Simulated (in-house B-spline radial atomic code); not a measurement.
Ionisation energies along the 48-electron series, configuration [Kr] 4d10 4f2, as differences of self-consistent energies. Dirac energy differences include first-order Breit, QED and recoil terms. NIST's values go from ground level to ground level; the uncertainty of those that are theory runs from under 0.1 % in few-electron ions to several per cent in heavy many-electron ones. Computed with a B-spline radial code for spherical atoms: Dirac-Hartree-Fock, average of the configuration, finite nuclei.

```
  ion  configuration after  ionisation energy (eV)  IE/(q+1)² (eV)  Breit and QED recoil part (eV)  tabulated value (eV)    tabulated kind  computed minus tabulated (eV)
Eu15+        [Kr] 4d10 4f1                   308.1          1.2036                         0.10992                   311  tabulated theory                           -2.9
Gd16+        [Kr] 4d10 4f1                   346.2          1.1981                         0.11413                   352  tabulated theory                           -5.8
Tb17+        [Kr] 4d10 4f1                   386.2           1.192                         0.11746                   393  tabulated theory                           -6.8
Dy18+        [Kr] 4d10 4f1                   428.0          1.1855                         0.11987                   431  tabulated theory                           -3.0
Ho19+        [Kr] 4d10 4f1                   471.6          1.1789                         0.12137                   475  tabulated theory                           -3.4
Er20+        [Kr] 4d10 4f1                   516.9          1.1722                         0.12193                   520  tabulated theory                           -3.1
Tm21+        [Kr] 4d10 4f1                       ?               ?                               ?                     ?  tabulated theory                              ?
Yb22+        [Kr] 4d10 4f1                   613.0          1.1589                         0.12011                   610  tabulated theory                            3.0
Lu23+        [Kr] 4d10 4f1                   663.7          1.1523                         0.11769                   670  tabulated theory                           -6.3
Hf24+        [Kr] 4d10 4f1                       ?               ?                               ?                     ?  tabulated theory                              ?
Ta25+        [Kr] 4d10 4f1                   770.4          1.1397                         0.10967                   790  tabulated theory                          -19.6
 W26+        [Kr] 4d10 4f1                   826.4          1.1336                         0.10401                 833.4    semi-empirical                           -7.0
Re27+        [Kr] 4d10 4f1                   884.1          1.1277                        0.097208                   910  tabulated theory                          -25.9
Os28+        [Kr] 4d10 4f1                   943.6           1.122                        0.089227                   970  tabulated theory                          -26.4
Ir29+        [Kr] 4d10 4f1                  1004.8          1.1164                         0.08004                  1030  tabulated theory                          -25.2
Pt30+        [Kr] 4d10 4f1                  1067.7           1.111                        0.069609                  1090  tabulated theory                          -22.3
Au31+        [Kr] 4d10 4f1                  1132.4          1.1058                        0.057904                  1150  tabulated theory                          -17.6
Hg32+        [Kr] 4d10 4f1                  1198.7          1.1008                        0.044889                  1220  tabulated theory                          -21.3
Tl33+        [Kr] 4d10 4f1                       ?               ?                               ?                     ?  tabulated theory                              ?
Pb34+        [Kr] 4d10 4f1                  1336.7          1.0912                        0.014792                  1360  tabulated theory                          -23.3
Bi35+        [Kr] 4d10 4f1                  1408.2          1.0866                      -0.0023622                  1440  tabulated theory                          -31.8
Po36+        [Kr] 4d10 4f1                  1481.5          1.0822                        -0.02097                  1510  tabulated theory                          -28.5
```

**Question.** Fill in the row of Tm21+.

**Answer.** ionisation energy (eV): 564.1; IE/(q+1)² (eV): 1.1655; Breit and QED recoil part (eV): 0.12152; tabulated value (eV): 570; computed minus tabulated (eV): -5.9.

**Question.** Fill in the row of Hf24+.

**Answer.** ionisation energy (eV): 716.2; IE/(q+1)² (eV): 1.1459; Breit and QED recoil part (eV): 0.11422; tabulated value (eV): 730; computed minus tabulated (eV): -13.8.

**Question.** Fill in the row of Tl33+.

**Answer.** ionisation energy (eV): 1266.8; IE/(q+1)² (eV): 1.0959; Breit and QED recoil part (eV): 0.030531; tabulated value (eV): 1290; computed minus tabulated (eV): -23.2.

Where a p, d or f electron is removed, the computed value is a mean over both j, so part of the spin-orbit splitting enters the gap to the tabulated one, beside averaging over terms, missing correlation and the tabulated value's own uncertainty.

Run times: 44 timed runs behind this took 0.54 to 2.7 s of wall time each (median 0.95 s), on one thread (processor not recorded).
